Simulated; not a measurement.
Species: buckled As flake of 7 rings, charge 0, multiplicity 1, gas phase. Level: PBE-D3(BJ)/def2-SVP.  1 Ha = 27.2114 eV.

```
state (all at the geometry of the parent)  total energy (Ha)
-----------------------------------------  -----------------
parent, N electrons                             -53654.37672
N − 1 electrons                                 -53654.12841
N + 1 electrons                                 -53654.42608
```

The Kohn–Sham HOMO–LUMO gap of the parent is 2.86 eV, and the atom farthest from the centroid lies 6.7 Å from it.

Work out the vertical ionisation energy, the vertical electron affinity and the fundamental gap. Read what the fundamental gap exceeds the Kohn–Sham gap by as a charging energy e²/C, and give C and the radius of a conducting sphere of that capacitance.

IE = E(N − 1) − E(N) = 0.24831 Ha = 6.76 eV. EA = E(N) − E(N + 1) = 0.04936 Ha = 1.34 eV. Both are measured against an electron at rest far away. Fundamental gap IE − EA = 5.42 eV. The basis has no diffuse functions, which puts the anion too high, so the affinity is too small and the gap too large. Charging energy U = 5.42 − 2.86 = 2.56 eV. C = e²/U = 0.1602 aF·eV / 2.56 eV = 0.063 aF. A sphere has C = 4πε₀R, so R = 14.40 eV·Å / U = 5.6 Å, against 6.7 Å to the farthest nucleus. The reading is a model: it holds as far as a semilocal functional adds the electron as a classical charge, and a dielectric around the species lowers U.
